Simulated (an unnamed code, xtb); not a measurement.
## CH6GeOS: which of two conformers lies lower

Structure I: `[CH3][Ge@H]([OH])[SH]`, a singlet. Structure II: `[CH3][Ge@H]([OH])[SH]`, a singlet. Both are isolated molecules in the gas phase, relaxed with B3LYP-D3(BJ)/def2-SVP.

I (Å):

```xyz
10

C    -0.6721    1.3705    1.5590
Ge    0.9232    0.4123    0.9898
O     2.2655    1.5546    1.3057
S     0.8533   -0.1440   -1.1887
H    -0.5894    1.6321    2.6245
H    -0.7710    2.2965    0.9739
H    -1.5640    0.7472    1.4031
H     1.1611   -0.9329    1.7115
H     3.1052    1.2464    0.9391
H     0.5352    1.1077   -1.5946
```

II (Å):

```xyz
10

C     0.5724   -0.9542    1.2634
Ge   -0.5285    0.2135    0.1673
O    -0.0860   -0.1881   -1.5212
S    -0.0168    2.3580    0.6331
H    -1.2598    2.8188    0.3641
H     1.6298   -0.6779    1.1417
H     0.4394   -1.9971    0.9400
H    -2.0524    0.0413    0.3640
H     0.2937   -0.8605    2.3226
H    -0.3096    0.5170   -2.1428
```

Energies in hartree; the thermal terms are from B3LYP-D3(BJ)/def2-SVP harmonic frequencies (ideal gas, rigid rotor, one conformer each, 298.15 K, 1 atm) and include the zero-point energy:

|  | I | II |
| --- | --- | --- |
| E, CCSD(T)/def2-SVP | −2589.456114 | −2589.454794 |
| E, MP2/def2-SVP | −2589.399616 | −2589.398228 |
| E, MP2/def2-TZVPP | −2590.109564 | −2590.108349 |
| zero-point energy | 0.067339 | 0.067056 |
| H(298 K) − E | 0.075831 | 0.075761 |
| G(298 K) − E | 0.035338 | 0.034582 |

Problem. Correct the CCSD(T) difference for the basis set by the MP2 change, then work out ΔE, ΔE₀, ΔH and ΔG for I → II in kJ/mol (1 Eh = 2625.50 kJ/mol) and the equilibrium ratio [II]/[I].

Solution. 1. Differences II − I: CCSD(T) +0.001320, MP2 in the small set +0.001388, MP2 in the large set +0.001215 Eh.
2. ΔE = +0.001320 + (+0.001215 − (+0.001388)) = +0.001147 Eh = +3.01 kJ/mol.
3. ΔE₀ = ΔE + ΔZPE = +0.001147 + (−0.000283) Eh = +2.27 kJ/mol.
4. ΔH = ΔE + (−0.000070) Eh = +2.83 kJ/mol.
5. ΔG = ΔE + (−0.000756) Eh = +1.03 kJ/mol, so ΔS = (ΔH − ΔG)/T = +6.0 J/(mol K).
6. kT = 0.9442 mEh, so K = [II]/[I] = exp(−ΔG/kT) = exp(−0.41) ≈ 0.66.

The two are too close for this level to say which is favoured. An error of 4 kJ/mol in ΔG would change K by a factor of 5. Mirror images and further conformers aren't counted.

Other levels gave ΔE = +3.2 (B3LYP-D3(BJ)/def2-SVP); +3.2 (HF/def2-SVP); +3.6 (MP2/def2-SVP); +3.5 (CCSD(T)/def2-SVP) kJ/mol. The correlated steps freeze 16 core orbitals; the filled d shell of Ge is correlated, in a basis made for valence electrons. Programs: unnamed code.

The unnamed code was a development build.
